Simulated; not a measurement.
Species: the astatine ion At2+. Configuration: [Xe] 4f14 5d9.5 6s2 6p3 6d0.5 (fractional occupations, a model configuration). Calculated with a radial shooting solver on a logarithmic mesh with Libxc functionals: scalar-relativistic Kohn-Sham, SCAN, spin-polarised, spherical densities, finite nucleus; open shells are filled with parallel spins first (spin-orbit coupling, left out, can overturn this in heavy ions); meta-GGA in the generalised Kohn-Sham scheme; Fermi nuclear charge, rms radius 5.5391 fm.

Radial electron density D(r) = 4 pi r^2 rho(r):

```
   r/bohr * D(r) (the largest magnitude, 158, reaches the edge; | marks zero)
0.0009471 |    *
 0.001294 |      *
 0.001768 |          *
 0.002415 |               *
 0.003299 |                      *
 0.004507 |                             *
 0.006158 |                                    *
 0.008412 |                                        *
  0.01149 |                                        *
   0.0157 |                                     *
  0.02145 |                                    *
   0.0293 |                                           *
  0.04035 |                                                      *
  0.05513 |                                                      *
  0.07531 |                                             *
   0.1029 |                                               *
   0.1406 |                                                    *
    0.192 |                                    *
   0.2623 |                               *
   0.3584 |                                   *
   0.4896 |                    *
   0.6689 |          *
   0.9139 |        *
    1.248 |    *
    1.719 | *
    2.349 |*
    3.209 *
    4.384 *
    5.989 *
    8.182 *
```

D(r) has 4 maxima, at r = 0.00995, 0.0474, 0.132, 0.334 bohr, and minima at 0.0195, 0.0836, 0.236 bohr, inside which lie 1.86, 10.90, 30.05 electrons.

Run time: the calculation behind this took 0.44 s of wall time on one thread of Intel Xeon Platinum 8488C. The host was shared, so the time is rough.
